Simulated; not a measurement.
Basis-set extrapolation for C$_{5}$H$_{8}$O$_{2}$ (`C=CC(=O)OCC`) (PBE0-D4/def2-TZVP geometry, frozen core). Multiplicity 1, RHF reference.

```json
{"": "HF", "def2-TZVPP": "-343.857782", "def2-QZVPP": "-343.873235"}
{"": "MP2 correlation", "def2-TZVPP": "-1.281401", "def2-QZVPP": "-1.371142"}
{"": "CCSD(T) correlation", "def2-TZVPP": "-1.379515", "def2-QZVPP": "not run"}
```

Energies in hartree. Use E(X) = E(∞) + A·exp(−7.88·√X) for Hartree–Fock and E(X) = E(∞) + B·X^(−2.97) for correlation, with X = 3 and 4, and add CCSD(T) minus MP2 of the smaller set to the MP2 limit.

Problem. What is the CCSD(T) energy at the basis-set limit?

Solution. HF limit: -343.873235 + (-0.015453) × 0.13774 = -343.87536. MP2 limit: -1.371142 + (-0.089741) × 0.74074 = -1.43762. Higher-order term: -1.379515 − (-1.281401) = -0.09811. Total: -345.41109 hartree, 456.3 kJ/mol below CCSD(T)/def2-TZVPP.

Wall times of runs on this molecule (15 atoms): PBE0-D4/def2-TZVPP single point, 2.4 s; PBE0-D4/def2-TZVP relaxation, 18 s. They ran on one NVIDIA H100 GPU, with 2 threads of AMD EPYC 7R13. The hosts and some GPUs were shared with other jobs. The program was a development build.
